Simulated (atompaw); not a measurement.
## What one change does to a pseudopotential (astatine (At), PAW (atompaw))

- Element: astatine
- Generator: atompaw 4.2.0.5
- Type: PAW
- Functional: LDA (PW92)
- Relativity: scalar-relativistic
- Frozen core: [Xe] 4f14
- Valence charge: 17
- Reference configuration: 5d10 6s2 6p5
- Partial waves: 6s (bound): rc 2.30 bohr; 6s channel at 2.65 Ry: rc 2.30 bohr; 6p (bound): rc 2.30 bohr; 6p channel at 0.45 Ry: rc 2.30 bohr; 5d (bound): rc 2.30 bohr; 5d channel at 2.25 Ry: rc 2.30 bohr
- Local potential: bessel scheme, radius 1.65 bohr
- Core correction: smooth core density matched at 1.85 bohr
- Augmentation charge: sinc compensation charge, radius 1.90 bohr; PAW radius 2.30 bohr; waves and projectors: custom polynom vanderbiltortho

Change: wave 5d (bound): rc 2.30 bohr becomes 5d (bound): rc 1.72 bohr.

Cutoffs: the cutoffs (Ry, on a coarse ladder) from which the occupation-weighted sum of valence levels, in a spherical-Bessel basis at the reference potential, stays within 10 and 1 mRy of its value at 400 Ry; they do not see the model core or the augmentation charge, which bear on the density cutoff.

**Question.** What does the change do?

**Answer.** The potential gets harder (30 Ry and 50 Ry → 55 Ry and 90 Ry); neither file shows a bound ghost.

```tsv
quantity	base	changed
cutoff, loose	30 Ry	55 Ry
cutoff, tight	50 Ry	90 Ry
loose cutoff by channel (10 mRy a level)	s 6 Ry, p 6 Ry, d 18 Ry	s 6 Ry, p 6 Ry, d 30 Ry
bound ghosts	none	none
s: phases at 2.31 bohr within 0.05 rad from the reference energy up to (Ry; the scan ends near 5)	3.6	3.6
p: phases at 2.31 bohr within 0.05 rad from the reference energy up to (Ry; the scan ends near 5)	3.7	3.7
d: phases at 2.31 bohr within 0.05 rad from the reference energy up to (Ry; the scan ends near 5)	to the end of the scan	to the end of the scan
lowest overlap eigenvalue by channel	s 0.04, p 0.26, d 0.85	s 0.04, p 0.26, d 0.63
```

 The cutoffs see the waves, projectors and local potential, not the compensation charge or the core.

Time and hardware: of two timed runs behind this, the shorter needed 6 s of wall time and the longer 6.2 s, on one thread (processor not recorded).
